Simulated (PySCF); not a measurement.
Computed structure and properties of Ra(OCH3)2

System: Ra(OCH3)2 (singlet); start: displaced along the imaginary mode (Cs). Method: PySCF 2.14.0, RKS PBE0, Ra CRENBL with ECP78, O def2-SVP, C def2-SVP, H def2-SVP; non-relativistic Hamiltonian with scalar-relativistic core potentials where named; density fitting; no spin-orbit coupling.

Input of the relaxation:

```python
mol = gto.M(atom='''
Ra    -0.00723     0.05409    -0.00000
O      0.02212    -0.16536     2.41843
C      0.03037    -0.22711     3.78556
H     -0.99034    -0.24623     4.23868
H      0.54372    -1.13096     4.19498
H      0.54510     0.64086     4.26594
O      0.02212    -0.16536    -2.41843
C      0.03037    -0.22711    -3.78556
H     -0.99034    -0.24623    -4.23868
H      0.54510     0.64086    -4.26594
H      0.54372    -1.13096    -4.19498''',
    basis={'Ra': 'CRENBL', 'O': 'def2-SVP', 'C': 'def2-SVP', 'H': 'def2-SVP'},
    ecp={'Ra': 'CRENBL'},
    charge=0, spin=0)
mf = dft.RKS(mol, xc='PBE0')
mf.grids.atom_grid = (50, 194)
mf = mf.density_fit()  # fitting sets: Ra AutoAux, O def2-universal-JKFIT, C def2-universal-JKFIT, H def2-universal-JKFIT
mf.conv_tol = 1e-08; mf.max_cycle = 55
mf.kernel(dm0)  # dm0: converged density of the start geometry
# quasi-Newton relaxation in Cartesian coordinates to a largest gradient under 0.00045 Eh/bohr, steps kept in the point group
```

Run from Python with OMP_NUM_THREADS=2; the lines above give its settings. Where DIIS fails, smearing, a level shift and second-order steps follow.
It took 2.2 min on 2 threads of Arm Neoverse V2 (shared host), from the converged density of the start.

Course of the relaxation:

```csv
step,energy above end (eV),largest force component within the symmetry (eV/Å)
0,0.3053,0.083
1,0.3016,0.074
2,0.2874,0.196
3,0.2680,0.497
4,0.2626,1.328
5,0.2528,1.141
6,0.2212,0.617
7,0.2047,0.456
25,0.0013,0.044
26,0.0011,0.020
27,0.0006,0.037
28,0.0001,0.044
29,-0.0001,0.016
30,0.0000,0.010
```
(The steps between are left out.)

Relaxed geometry (Cs):

```xyz
11

Ra   -0.1944    1.8776    0.0000
O    -0.0340    0.5769    1.9599
C     0.0502   -0.4159    2.8981
H    -0.9448   -0.8020    3.2228
H     0.6161   -1.3112    2.5503
H     0.5571   -0.0883    3.8356
O    -0.0340    0.5769   -1.9599
C     0.0502   -0.4159   -2.8981
H    -0.9448   -0.8020   -3.2228
H     0.5571   -0.0883   -3.8356
H     0.6161   -1.3112   -2.5503
```

```
      contact      Å
Ra1–O2 (OCH3)  2.358
Ra1–O7 (OCH3)  2.358
```

On the finer grid (75, 302):

```
HOMO                                                          : -5.60 eV
LUMO                                                          : -1.43 eV
Dipole about the centre of mass                               : 6.27 D
Set of Mulliken populations of Ra1 outside the core potential : s 2.08, p 6.09, d 0.65
D3(BJ) dispersion energy (not in the energies)                : -0.146 eV
```

| atom | Mulliken (e) | Löwdin (e) | spin (e) |
| --- | --- | --- | --- |
| Ra1 | 1.19 | 0.95 | 0.00 |
| O2 | -0.71 | -0.49 | 0.00 |
| C3 | 0.15 | 0.03 | 0.00 |
| H4 | -0.01 | -0.01 | 0.00 |
| H5 | -0.01 | 0.00 | 0.00 |
| H6 | -0.01 | -0.01 | 0.00 |
| O7 | -0.71 | -0.49 | 0.00 |
| C8 | 0.15 | 0.03 | 0.00 |
| H9 | -0.01 | -0.01 | 0.00 |
| H10 | -0.01 | -0.01 | 0.00 |
| H11 | -0.01 | 0.00 | 0.00 |

No frequency check is given for this geometry.

Taking off one OCH3 (charge -1, singlet; the rest: singlet) in vacuum, both parts rigid, costs 7.80 eV; the small basis without counterpoise inflates it. Most of it is the attraction of opposite charges; other ways to part are cheaper, and one spin state was tried for the rest.

Rigid scan of OCH3 along the line from its metal:

(distance to O2 (Å), energy (eV)): (2.06, 0.809), (2.16, 0.313), (2.26, 0.068), (2.36, 0.000), (2.46, 0.053), (2.56, 0.187), (2.76, 0.588), (3.06, 1.289), (3.46, 2.139), (3.96, 2.908)

One start shape was tried, so this needn't be the lowest isomer.
